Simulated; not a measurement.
Results of a calculation; reference values are marked as such.
Ce+, 57 electrons, occupied as [Xe] 4f1 5d2. Level of theory: Dirac Kohn-Sham, exchange-only LDA, spin-unpolarised, spherical densities, finite nucleus; open shells fill j = l - 1/2 first; Fermi nuclear charge, rms radius 4.8771 fm (a radial shooting solver on a logarithmic mesh with Libxc functionals).

Normalised radial functions P(r) = r R(r) (large component), r in bohr:

r,5s1/2
0.001011,0.0351
0.001569,0.0504
0.002456,0.0715
0.003844,0.0979
0.006017,0.1266
0.009417,0.1479
0.01474,0.1414
0.02307,0.0767
0.03582,-0.0596
0.05607,-0.2138
0.08775,-0.1979
0.1374,0.1191
0.215,0.3511
0.3365,-0.0972
0.5267,-0.5186
0.8177,0.1926
1.28,0.9481
2.003,0.6351
3.135,0.1421
4.908,0.0088
7.681,0.0001

5s1/2: eigenvalue -43.239 eV, 4 radial nodes at r = 0.0303, 0.120, 0.316, 0.754 bohr, <r> = 1.52 bohr, 90 % of the charge inside 2.19 bohr.

Time and hardware: the calculation behind this needed 0.15 s of wall time on one thread (processor not recorded).
